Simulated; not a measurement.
Consider the formal exchange of groups at a Ge–C bond: `B[CH]([GeH3])Br` + `[AlH2][Cl]` → `[Cl][AlH][GeH3]` + `BCBr`.

Isolated molecules relaxed with PBE0-D4/def2-TZVP; ΔE leaves out vibrations. CCSD(T)/CBS is the MP2 limit (def2-TZVPP, def2-QZVPP) plus CCSD(T) − MP2 in def2-TZVPP, frozen cores. This one scheme is used for every species. Functionals use def2-TZVPP. For Br, Ge outer-core shells are correlated without core-valence functions, which leaves a few kJ/mol of doubt a bond. Scalar relativity is left out up to krypton. Close contacts that the SMILES don't draw, and that count in the energies: Br···B 2.32 Å in `BCBr`.

| level | ΔE (kcal/mol) |
| --- | --- |
| r2SCAN | -13.0 |
| CAM-B3LYP | -11.0 |
| HF/def2-TZVPP | -8.8 |
| CCSD/CBS(def2) | -10.3 |

Task: What does CCSD(T)/CBS give? (An estimate is asked.)

Result: Computed: -10.6 kcal/mol. The listed levels differ from it by -2.4, -0.4, 1.8, 0.3 kcal/mol.

Largest T1 diagnostic among the species: 0.011.

Leaving LDA and LC-ωPBE aside and taking each functional with its dispersion term where it has one, the values, not all of them listed here, spread over 5.2 kcal/mol, from PBE-D4 to B97M-V. The D4 term adds +1.5 kcal/mol with B3LYP and +0.8 kcal/mol with PBE0; it sums over pairs of atoms, weighted by their polarisabilities, and B3LYP, whose exchange is more repulsive, gets the larger term.

B3LYP here is the variant with VWN-RPA as its local correlation; programs differ in this.

CCSD(T)/CBS has its own doubt, a few kJ/mol and more with outer-core shells, so smaller differences from it don't rank the levels.

Wall times of runs on species here (4 to 10 atoms): LC-wPBE/def2-TZVPP single point (3 runs), 0.55 to 3.2 s each on 2 to 4 threads; CCSD(T)/def2-QZVPP single point, 4.3 s on 4 threads; PBE0-D4/def2-TZVP relaxation (4 runs), 1.8 to 45 s each on 2 to 4 threads; PBE0-D4/def2-TZVP vibrational analysis (4 runs), 2.9 s to 3.2 min each on 2 to 4 threads. They ran on AMD EPYC 9R45 or Arm Neoverse V1 (where recorded). Some hosts were shared, and the program was a development build.
